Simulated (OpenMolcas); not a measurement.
# Rn3+: from CASSCF to CASPT2

* Program: OpenMolcas 26.06
* Basis: ANO-RCC-VTZP [8s7p5d3f2g]
* Scalar Hamiltonian: DKH2, point nucleus
* Active space: 3 electrons in 3 orbitals (6p)
* State averaging: 2S+1 = 4 odd, 1 root; 2S+1 = 2 odd, 8 roots
* Spin-orbit coupling: state interaction with AMFI integrals over the reference wave functions, term energies averaged over their components

Methods on the same reference wave functions:
A. CASSCF
B. SS-CASPT2, IPEA 0.25 Eh, imaginary shift 0.1 Eh (closed shells correlated: 5d 6s)
C. XMS-CASPT2, IPEA 0.25 Eh, imaginary shift 0.1 Eh (closed shells correlated: 5d 6s)

Energies in cm⁻¹ above 6s² 6p³ ²D°_3/2.

| Level | A | B | C |
| --- | --- | --- | --- |
| 6s² 6p³ ²D°_3/2 [53 %] | 0.0 | 0.0 | 0.0 |
| 6s² 6p³ ²D°_5/2 | 8508 | 7020 | 6760 |
| 6s² 6p³ ²P°_1/2 | 20507 | 17760 | 16950 |
| 6s² 6p³ ²P°_3/2 [61 %] | 45196 | 43350 | 42830 |

A puts 6s² 6p³ ⁴S°_3/2 [54 %] lowest. B puts 6s² 6p³ ⁴S°_3/2 [47 %] lowest. C puts 6s² 6p³ ⁴S°_3/2 [45 %] lowest.

Between B and C the level of the table that moves most is 6s² 6p³ ²P°_1/2, by 810 cm-1 (lowest in C, highest in B). Moves below CASPT2's spread within the term are not significant.

The lowest spin-free term lies below A's lowest term by 0.517 hartree in B, 0.517 hartree in C.

CASPT2 does not keep the components of a term degenerate, so their means are used; among the terms shown or strongly mixed into the levels shown the widest spread is 1700 cm-1 (6s² 6p³ ²D°, C). Spin-orbit splittings of 6p shells tend to come out small when the coupling is added on scalar orbitals. With the s shell closed, the reference lacks s² → p² mixing. Levels of configurations outside the active space are missing. Levels that lie high or do not pair safely by name in every column are left out.

A share in square brackets marks a mixed level and gives the weight of the term that names it, the lowest over the columns. ° marks odd parity.

Cost: 3 timed runs behind this took 1.3 to 4.3 s of wall time each, on one thread (processor not recorded).
